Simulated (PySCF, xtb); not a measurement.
C4H10N, SMILES CC[N]CC, multiplicity 2. One conformer was computed; it need not be the lowest.

Harmonic wavenumbers (cm⁻¹) from GFN2-xTB in xtb at its own minimum, in rising order: 34, 42, 176, 197, 220, 425, 433, 764, 781, 899, 990, 1039, 1044, 1073, 1096, 1172, 1186, 1201, 1234, 1315, 1335, 1397, 1398, 1417, 1419, 1481, 1481, 1496, 1497, 2756, 2757, 2796, 2805, 3035, 3035, 3044, 3044, 3058, 3059.

What does PBE-D3(BJ)/def2-SVP (PySCF) give at its own minimum? (Estimate from the structure and the level; the computed values follow.)

30, 77, 191, 228, 231, 421, 440, 683, 719, 835, 935, 970, 1016, 1048, 1049, 1111, 1129, 1208, 1217, 1297, 1320, 1337, 1348, 1352, 1370, 1409, 1409, 1425, 1426, 2829, 2840, 2856, 2863, 2978, 2979, 3073, 3073, 3074, 3074. Paired by order, the mean absolute difference is 44 cm⁻¹ and the zero-point energies are 82.4 and 81.3 kcal/mol.
